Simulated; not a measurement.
C I, configuration [He] 2s2 2p2 (the NIST ground configuration).

Method: Dirac Kohn-Sham, PBE, spin-unpolarised, spherical densities, point nucleus; open shells fill j = l - 1/2 first; computed with a radial shooting solver on a logarithmic mesh with Libxc functionals.

Energy parts (Ry):
| part | energy |
|---|---|
| total | -75.53048 |
| kinetic | 75.33563 |
| electron-nucleus | -176.10534 |
| Hartree | 35.39568 |
| exchange-correlation | -10.15646 |

Orbitals (lengths in bohr, moments of r in powers of bohr; r(max) is where P^2 peaks):
| orbital | occ. | eigenvalue (Ry) | <r^2> | r(max) |
|---|---|---|---|---|
| 1s1/2 | 2 | -20.09180 | 0.09929 | 0.1739 |
| 2s1/2 | 2 | -1.01037 | 2.992 | 1.213 |
| 2p1/2 | 2 | -0.38863 | 4.256 | 1.203 |
| 2p3/2 | 0 | -0.38799 | 4.263 | 1.204 |

The highest occupied level is 2p1/2 at -5.288 eV. For comparison, the ionisation energy in NIST's Atomic Spectra Database is 11.260 eV (measured). In exact Kohn-Sham theory the highest level is minus the ionisation energy, but local and semilocal functionals leave it too shallow, through self-interaction and a potential that decays too fast; potentials with the right tail come closer.

Run on one thread of a shared host, so times are rough (Arm Neoverse V2): 0.05 s of CPU time, 0.05 s wall, 13 iterations on 2597 mesh points.

Beside tabulated values, note that spin-unpolarised runs miss the spin-polarisation part of the exchange energy of open shells.
